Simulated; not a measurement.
Lr, configuration [Rn] 5f14 6d1 7s1 7p1 (not the ground configuration).

Method: scalar-relativistic Kohn-Sham, PBE, spin-polarised, spherical densities, point nucleus; open shells are filled with parallel spins first (spin-orbit coupling, left out, can overturn this in heavy ions); computed with a radial shooting solver on a logarithmic mesh with Libxc functionals.

Energy parts (eV):
total: -1021763.45
kinetic: 1280329.73
electron-nucleus: -2659461.44
Hartree: 373226.02
exchange-correlation: -15857.76

Orbitals (lengths in bohr, moments of r in powers of bohr):
orbital  occ.  eigenvalue (eV)       <r^4>
1s up       1        -154352.6   1.031e-07
1s down     1        -154352.6   1.031e-07
2s up       1        -30201.52  0.00001329
2s down     1        -30201.50  0.00001329
2p up       3        -23828.25  0.00001404
2p down     3        -23828.23  0.00001404
3s up       1        -7888.838   0.0004691
3s down     1        -7888.836   0.0004691
3p up       3        -6166.365   0.0006260
3p down     3        -6166.363   0.0006260
3d up       5        -4948.208   0.0004932
3d down     5        -4948.202   0.0004932
4s up       1        -2137.523    0.008988
4s down     1        -2137.510    0.008988
4p up       3        -1578.907     0.01350
4p down     3        -1578.893     0.01350
4d up       5        -1114.566     0.01650
4d down     5        -1114.550     0.01650
4f up       7        -654.1659     0.01620
4f down     7        -654.1536     0.01620
5s up       1        -501.2544      0.1418
5s down     1        -501.2351      0.1418
5p up       3        -320.8473      0.2481
5p down     3        -320.8344      0.2481
5d up       5        -159.5488      0.4693
5d down     5        -159.5308      0.4688
5f up       7         -13.3175       3.254
5f down     7         -13.1777       3.043
6s up       1         -72.6707       3.406
6s down     1         -72.4758       3.366
6p up       3         -31.5602       10.29
6p down     3         -31.0777       9.911
6d up       1          -2.9412       257.6
7s up       1          -6.7946       251.1
7s down     0          -5.1975       218.3
7p up       1          -2.1431        1513

The highest occupied level is 7p up at -2.143 eV. The configuration is held as typed, so some empty levels lie below it. The density falls to 0.001 e/bohr^3 at r = 5.25 bohr.

Run time: the run behind this took 0.42 s on one thread (processor not recorded).
